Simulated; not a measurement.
Reactions of CH$_{7}$AlN$_{2}$, SMILES `C[NH][AlH][NH2]`.

Gas-phase electronic energies from the program, PBE0-D4/def2-TZVP geometries. CCSD(T)/CBS adds triple-zeta CCSD(T) − MP2 to the extrapolated MP2 energy (def2 sets, frozen cores). This one scheme is used for every species. def2 core potentials past Kr. For Te outer-core shells are correlated without core-valence functions, which leaves a few kJ/mol of doubt a bond. Each species was taken in one conformer, which may not be the lowest.

(1) Order these by ΔE at CCSD(T)/CBS, lowest first. (Estimate.)
A. `C[NH][AlH][NH2]` + `C=N` → `N=[CH][AlH][NH2]` + CH₃NH₂
B. `C[NH][AlH][NH2]` + `[SiH3][TeH]` → `[NH2][AlH][SiH2][TeH]` + CH₃NH₂
C. `C[NH][AlH][NH2]` + NH₃ → `[NH2][AlH][NH2]` + CH₃NH₂
D. `C[NH][AlH][NH2]` + `CC(C)B(O)O` → `COB(O)C(C)C` + `[NH2][AlH][NH2]`
E. `C[NH][AlH][NH2]` + CH₃OH → `C[O][AlH][NH2]` + CH₃NH₂

Largest T1 diagnostic: 0.012, for `N=[CH][AlH][NH2]`.

Answers

(1) E (-46.2 kJ/mol), C (-1.0 kJ/mol), D (+13.0 kJ/mol), B (+67.8 kJ/mol), A (+94.9 kJ/mol).

Wall-clock times of runs on species here: PBE0-D4/def2-TZVP vibrational analysis (8 runs), 7.5 s to 3.1 min each. They ran on 2 to 4 threads of various AMD EPYC, Arm Neoverse and Intel Xeon processors (where recorded). Some shared hosts; development build.
